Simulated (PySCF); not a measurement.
Cl3La, triplet, geometry from GFN2-xTB (such geometries of metal compounds can be far from the true shape) (the multiplicity is a formal guess) (core potentials on La). Base run: SVWN5/def2-SVP (PySCF).

Input for PySCF:
```python
from pyscf import gto, scf, dft

mol = gto.M(
    atom='''
La    0.085161   -0.267796   -0.672679
Cl   -2.046443   -0.848180    0.492469
Cl    0.261463    2.049152    0.334915
Cl    1.499441   -0.303069    1.428069
''',
    basis='def2-svp',
    ecp={'La': 'def2-svp'},
    charge=0,
    spin=2,
    verbose=4,
)

mf = dft.UKS(mol)
mf.xc = 'lda,vwn'
mf.kernel()
mf.analyze()
```

The base run was repeated with changes; each row names its change, and settings that it needs were set with it.

```
change                                                            ΔE vs base (eV)        outcome
----------------------------------------------------------------  ---------------  -------------
base                                                                         0.00      converged
charge = 0; multiplicity = 7                                                    -  not converged
charge = 2; multiplicity = 3; reference = restricted open-shell                 -  not converged
charge = 1; multiplicity = 2                                                 5.21      converged
charge = 0; multiplicity = 5; reference = restricted open-shell                 -  not converged
charge = 0; multiplicity = 5                                                    -  not converged
charge = -1; multiplicity = 2                                               -4.93      converged
charge = -1; multiplicity = 2; reference = restricted open-shell            -4.93      converged
charge = 0; multiplicity = 1                                                -3.79      converged
reference = restricted open-shell                                               -  not converged
charge = 2; multiplicity = 3                                                    -  not converged
charge = 0; multiplicity = 7; reference = restricted open-shell                 -  not converged
charge = 1; multiplicity = 4                                                    -  not converged
```

Open shells are given as the SCF converged; they aren't shown to be the lowest states, and a large step between rows can be another state.

All states are at the same geometry, so the differences are vertical. Another spin state of an ion may lie lower. Anions depend strongly on diffuse functions, and one that lies above the neutral species isn't bound at this level. A row whose <S^2> is well above S(S+1) is a mixture of spin states.
